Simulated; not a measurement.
Values are calculated unless marked as measured or tabulated.
Problem. Cm72+, configuration [Ar] 3d6. Level of theory: Dirac Kohn-Sham, PBE, spin-unpolarised, spherical densities, point nucleus; open shells are shared between the two j in proportion to 2j + 1 (a radial shooting solver on a logarithmic mesh with Libxc functionals). Some entries of the table are withheld. Estimate them.

orbital  occ.  eigenvalue (hartree)  <1/r> (bohr^-1)
1s1/2       2             -4931.231            133.4
2s1/2       2             -1095.907            34.18
2p1/2       2             -1066.185              (1)
2p3/2       4             -890.1503              (2)
3s1/2       2             -410.8182            12.85
3p1/2       2             -398.5550            12.72
3p3/2       4             -353.9045            10.05
3d3/2     2.4             -336.8699            9.916
3d5/2     3.6             -327.6841            9.405
4s1/2       0             -210.2848            6.394
4p1/2       0                   (3)              (4)
4p3/2       0                   (5)              (6)

Solution. 
(1) 2p1/2 <1/r> (bohr^-1): 33.99
(2) 2p3/2 <1/r> (bohr^-1): 24.07
(3) 4p1/2 eigenvalue (hartree): -204.9249
(4) 4p1/2 <1/r> (bohr^-1): 6.318
(5) 4p3/2 eigenvalue (hartree): -188.2710
(6) 4p3/2 <1/r> (bohr^-1): 5.334

Cost: the run behind this took 0.09 s of wall time on one thread (processor not recorded).
